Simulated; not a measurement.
The numbers below are computed, except where a source is named.
Charge is removed step by step from the 7s1/2 level of Mc, starting from [Rn] 5f14 6d10 7s2 7p3. Level of theory: Dirac Kohn-Sham, PBEsol, spin-unpolarised, spherical densities, finite nucleus; open shells fill j = l - 1/2 first; Fermi nuclear charge, rms radius 6.1 fm (estimated from 0.836 A^(1/3) + 0.57 fm) (a radial shooting solver on a logarithmic mesh with Libxc functionals).

\begin{tabular}{lrrr}
removed (e) & E - E(0) (eV) & eigenvalue (eV) & E minus straight line (eV) \\ \hline
0 & 0.000 & -16.724 & 0.000 \\
0.1 & 1.714 & -17.562 & -0.398 \\
0.2 & 3.513 & -18.418 & -0.712 \\
0.3 & 5.398 & -19.290 & -0.939 \\
0.4 & 7.372 & -20.176 & -1.078 \\
0.5 & 9.434 & -21.075 & -1.128 \\
0.6 & 11.587 & -21.985 & -1.088 \\
0.7 & 13.831 & -22.906 & -0.956 \\
0.8 & 16.168 & -23.838 & -0.731 \\
0.9 & 18.599 & -24.778 & -0.413 \\
1 & 21.124 & -25.728 & 0.000 \\
\end{tabular}

Removing the whole electron costs 21.124 eV by Delta-SCF, against 16.724 eV from minus the eigenvalue at the starting occupation. Slater's transition state (half an electron removed) gives 21.075 eV. Integrating minus the eigenvalue over the occupation (Janak's theorem) gives 21.124 eV. The mean slope of the eigenvalue, de/dn, is 9.00 eV per electron.

Run times: 11 timed runs behind this took 0.28 to 0.3 s of wall time each (median 0.29 s), on one thread (processor not recorded).
